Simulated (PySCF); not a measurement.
## A series of related compounds

GIAO PBE0/pcSseg-1 with x2c-TZVPall-2c (s decontracted) on the heavy atoms, X2C, PBE0-D3(BJ)/def2-SVP geometries, gas phase, PySCF. M is the heaviest atom of each compound, L the lightest kind of atom bonded to it; the spin change is spin–orbit less spin-free X2C; one conformer each, equivalent atoms averaged; a dash stands where the basis or a missing run makes a value unusable.

Known, with spin–orbit coupling:
```json
{"compound": "In(CNMe)H3", "M": "In", "σ(M), ppm": "3888", "δ(M), ppm (reference)": "91 (InCl4-)", "L": "H", "σ(L), ppm": "25.41", "spin change at L, ppm": "-1.36", "size of Vzz(M), au": "5.06"}
```

Question: Fill in the table for: In(NH2Me)H3; In(NCMe)H3; In(OMe2)H3.

Answer: 
```csv
compound,M,"σ(M), ppm","δ(M), ppm (reference)",L,"σ(L), ppm","spin change at L, ppm","size of Vzz(M), au"
In(NH2Me)H3,In,3725,254 (InCl4-),H,24.34,-2.02,4.88
In(NCMe)H3,In,3730,249 (InCl4-),H,23.95,-2.27,5.90
In(OMe2)H3,In,3598,382 (InCl4-),H,23.11,-2.80,5.93
```

Time and hardware: 8 timed runs behind this (inputs of 10 to 13 atoms) took 21 to 75 s of wall time each (median 42 s), on one thread of AMD EPYC 7R13 or Intel Xeon Platinum 8488C. The hosts were shared with other jobs.
